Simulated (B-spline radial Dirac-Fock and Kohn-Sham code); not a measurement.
**Two-hole binding energies of Pa²⁺**

System: Pa²⁺, configuration [Rn] 5f2 6d1, inside a Watson sphere of charge -2 and radius 1.8 Å (a model of the Madelung potential; inside it an electron's potential energy is raised by 16.0 eV).

The computed values come from a radial B-spline solver: relaxed Dirac-Fock hole states (ΔSCF) with Breit and QED corrections and a finite nucleus. U is the two-hole binding energy less the two single-hole energies, the effective repulsion of the holes after relaxation. Each two-hole energy is an average over J within one jj subconfiguration.

```csv
holes,E(a) (eV),E(b) (eV),E(ab) (eV),U (eV)
1s⁻¹ 3p1/2⁻¹,112597.5,5014.9,117796.3,183.9
1s⁻¹ 3p3/2⁻¹,112597.5,4184.5,116925.6,143.6
2s⁻¹ 2p1/2⁻¹,21118.0,20317.0,41737.5,302.4
2p1/2⁻¹ 2p3/2⁻¹,20317.0,16734.4,37380.9,329.5
2p3/2⁻¹ 3s⁻¹,16734.4,5376.1,22233.9,123.4
2p3/2⁻¹ 3d5/2⁻¹,16734.4,3447.1,20307.0,125.5
3p1/2⁻²,5014.9,5014.9,10132.3,102.4
3p1/2⁻¹ 3p3/2⁻¹,5014.9,4184.5,9285.6,86.2
4d3/2⁻²,755.6,755.6,?,?
4d3/2⁻¹ 4d5/2⁻¹,755.6,715.5,1508.1,37.0
4f5/2⁻¹ 4f7/2⁻¹,371.5,361.5,771.2,38.2
4f7/2⁻²,361.5,361.5,760.3,37.2
5d3/2⁻²,104.3,104.3,225.9,17.3
5d5/2⁻²,96.91,96.91,210.8,17.0
```

Task: Give the missing two-hole energy and U.

Result: E(ab) = 1547.9 eV and U = 36.8 eV.
